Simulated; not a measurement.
`NC(N)(N)[SiH3]` + `N=CCF` → `FC/C=N\[SiH3]` + `NC(N)N`  (ligand exchange at the Si–C bond)

Gas-phase electronic energies from the program, PBE0-D4/def2-TZVP geometries. CCSD(T)/CBS adds triple-zeta CCSD(T) − MP2 to the extrapolated MP2 energy (def2 sets, frozen cores). DFT in def2-TZVPP. B3LYP here is the variant with VWN-RPA as its local correlation; programs differ in this. Each species was taken in one conformer, which may not be the lowest.

| species | B3LYP energy (Eh) |
| --- | --- |
| `NC(N)(N)[SiH3]` | -497.37423 |
| `N=CCF` | -233.28723 |
| `FC/C=N\[SiH3]` | -524.02244 |
| `NC(N)N` | -206.66356 |

Question: Work out ΔE.

Answer: ΔE = (-524.02244) + (-206.66356) − (-497.37423) − (-233.28723) = -0.02454 Eh = -0.67 eV. CCSD(T)/CBS gives -0.59 eV.

Largest T1 diagnostic among the species: 0.013.

The D4 term adds +0.05 eV with B3LYP and +0.02 eV with PBE0; it sums over pairs of atoms, weighted by their polarisabilities, and B3LYP, whose exchange is more repulsive, gets the larger term. From PBE to PBE0 (25 % exact exchange), in def2-TZVPP and without D4, ΔE moves by −0.06 eV. In def2-TZVPP, CCSD(T) changes the Hartree–Fock value by +0.26 eV (the triples alone add +0.04 eV) and MP2 changes it by +0.23 eV.

Wall times of runs on species here (8 to 14 atoms): PBE0-D4/def2-TZVPP single point (4 runs), 2.1 to 5.5 s each; CCSD(T)/def2-TZVPP single point (4 runs), 53 s to 3.3 min each. They ran on 2 to 4 threads of various AMD EPYC, Arm Neoverse and Intel Xeon processors. The hosts were shared with other jobs. The program was a development build.
